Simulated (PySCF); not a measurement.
**Question.** What does the GFN2-xTB structure of `c1cnn(C2CC2)c1` look like in three dimensions?

**Answer.** 
Z-matrix in Å and degrees, rows numbered from 1:
```
C 
C   1  1.3997
N   2  1.3195  1  110.96
N   3  1.3291  2  106.07  1     0.03
C   4  1.4200  3  121.26  2   179.80
C   5  1.5010  4  118.77  3   -35.25
C   6  1.4975  5   60.05  4   108.42
C   4  1.3484  3  111.72  2     0.03
H   1  1.0704  2  127.96  3   179.87
H   2  1.0719  1  128.90  3  -179.99
H   5  1.0829  4  111.84  3   179.52
H   6  1.0790  5  118.34  7   109.09
H   6  1.0784  5  116.52  7  -107.61
H   7  1.0783  5  116.42  6   107.64
H   7  1.0787  5  118.34  6  -109.14
H   8  1.0719  1  131.18  2  -179.93
```

The 3 C–N bonds span 1.319 Å (C2–N3, aromatic) to 1.420 Å (N4–C5, drawn single), a spread of 0.101 Å. The 5 C–C bonds span 1.376 Å (C1–C8, aromatic) to 1.501 Å (C5–C6, drawn single), a spread of 0.125 Å. N4 (pyrrole-type nitrogen) is planar (angles 127.0°, 121.3° and 111.7°, sum 360.0°, 0.00 Å off the plane of its three neighbours). The 3-membered ring C5–C6–C7 has internal angles of 59.9° to 60.1°.

Structure optimised with GFN2-xTB, isolated species.

Point group: Cs (tolerance 0.08 Å). GFN2-xTB frequencies: not computed here. One conformer, not necessarily the lowest (N3–N4–C5–C6 -35°).

Time and hardware: the PBE0/pcSseg-1 NMR shielding run behind this (16 atoms in its input) needed 42 s of wall time on one thread (processor not recorded).
